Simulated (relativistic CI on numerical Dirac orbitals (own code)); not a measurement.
Computed by Dirac-Coulomb-Breit CI, KLI orbitals optimised for each configuration, QED by a radiative potential, unscaled Slater integrals (own radial code, finite nucleus).

Configuration list (outside the closed core [Ne]): 3s²3p⁶3d⁸, 3s²3p⁵3d⁹, 3s²3p⁴3d¹⁰, 3s3p⁶3d⁹, 3p⁶3d¹⁰, 3s3p⁵3d¹⁰, 3s²3p⁶3d⁷4s, 3s²3p⁶3d⁷4p, 3s²3p⁴3d⁹4s, 3s²3p⁶3d⁷4d, 3s²3p⁴3d⁹4p, 3s²3p⁵3d⁸4s, 3s²3p⁶3d⁷4f, 3s²3p⁴3d⁹4d, 3s²3p⁵3d⁸4p, 3s3p⁵3d⁹4s, 3s²3p⁶3d⁶4s², 3s3p⁵3d⁹4p, 3s²3p⁵3d⁸4d, 3s²3p⁶3d⁶4s4p, 3s3p⁶3d⁸4s, 3s3p⁵3d⁹4d, 3s²3p⁵3d⁸4f, 3p⁶3d⁹4s, 3s²3p⁶3d⁷5s, 3s²3p⁶3d⁶4p², 3s²3p⁶3d⁶4s4d, 3s3p⁶3d⁸4p, 3s²3p⁶3d⁷5p, 3s²3p⁵3d⁷4s², 3p⁶3d⁹4p, 3s²3p⁶3d⁶4p4d, 3s²3p⁶3d⁷5d, 3s²3p⁶3d⁷5f, 3s²3p⁵3d⁷4s4p, 3p⁶3d⁹4d. Levels of other configurations are missing.

At this charge energies of transitions that change n are usually good to better than 1 %, and those within a shell (Δn = 0) to a few per cent.

Outline of the computed level scheme of Rn LXI. Lowest level of each configuration: 3s²3p⁶3d⁸ ³F4 at 0.00 eV; 3s²3p⁵3d⁹ ³F°4 at 582.65 eV; 3s²3p⁴3d¹⁰ ³P2 at 1203.20 eV; 3s3p⁶3d⁹ ³D3 at 1563.56 eV; 3s3p⁵3d¹⁰ ³P°2 at 2149.35 eV; 3s²3p⁶3d⁷4s ⁵F5 at 2413.86 eV; 3s²3p⁶3d⁷4p ³F°4 at 2537.76 eV.

Some strong electric-dipole decays among the lowest 45 levels: 3s²3p⁴3d¹⁰ ¹D2 → 3s²3p⁵3d⁹ ³F°3 (1.6e+13 s⁻¹); 3s²3p⁵3d⁹ ³D°1 → 3s²3p⁶3d⁸ ³F2 (1.5e+13 s⁻¹); 3s3p⁵3d¹⁰ ¹P°1 → 3s²3p⁴3d¹⁰ ³P2 (1.3e+13 s⁻¹); 3s²3p⁵3d⁹ ³F°3 → 3s²3p⁶3d⁸ ¹G4 (1.3e+13 s⁻¹); 3s3p⁶3d⁹ ³D3 → 3s²3p⁵3d⁹ ³F°4 (1.0e+13 s⁻¹); 3s²3p⁵3d⁹ ³F°2 → 3s²3p⁶3d⁸ ³F2 (8.1e+12 s⁻¹); 3s3p⁶3d⁹ ³D2 → 3s²3p⁵3d⁹ ³F°3 (8.0e+12 s⁻¹); 3s3p⁵3d¹⁰ ³P°2 → 3s²3p⁴3d¹⁰ ³P2 (8.0e+12 s⁻¹).

LS names give the leading component of a level, which can be under half, so a name can repeat, a term be missing and a line seem to break the LS rules.

The calculation behind this took 8.8 s of wall time on one thread (processor not recorded).
